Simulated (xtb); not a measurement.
Someone meant to run GFN2-xTB (xtb 6.7.1) on C$_{2}$H$_{6}$ClGa (SMILES [CH3][Ga]([CH3])[Cl]), singlet, geometry from GFN2-xTB (such geometries of metal compounds can be far from the true shape), atoms displaced at random by about 0.06 Å a coordinate.

The xtb input:
```
$ xtb mol.xyz --gfn 2 --chrg 0 --uhf 0 --opt --alpb css2 --json

# file mol.xyz
10

Ga    -0.20737477     0.20914530    -0.10650948
C     -1.87371795    -1.28224340    -0.34312020
H     -1.47423849    -2.11998767    -0.77355838
H     -2.76191959    -0.77583354    -0.74840922
H     -2.13214883    -1.48988860     0.81847820
C     -0.10834153     1.98933340    -0.81262017
H      0.71515158     2.13765489    -1.51397814
H      0.16375037     2.66979281    -0.08790614
H     -1.00598210     2.35903710    -1.40267584
Cl     1.35667041    -0.53426983     0.82023243
```

It wrote (shortened):

```
   ID    Z sym.   atoms
    1   31 Ga     1
    2    6 C      2, 6
    3    1 H      3-5, 7-9
    4   17 Cl     10

           -------------------------------------------------
          |                Calculation Setup                |
           -------------------------------------------------

########################################################################
[ERROR] Program stopped due to fatal error
-2- Could not setup defaults
-1- solv_model_loadInternalParam: solvent: 'css2' is not parametrized
########################################################################
```

### Question
Diagnose this run.

### Answer
The solvent name is misspelt. The program stops before any SCF cycle: `-1- solv_model_loadInternalParam: solvent: 'css2' is not parametrized`. Mend: a solvent from the ALPB list, or none as in the mended run.
```diff
-$ xtb mol.xyz --gfn 2 --chrg 0 --uhf 0 --opt --alpb css2 --json
+$ xtb mol.xyz --gfn 2 --chrg 0 --uhf 0 --opt --json
```
The mended run converges to -13.12705 Eh.
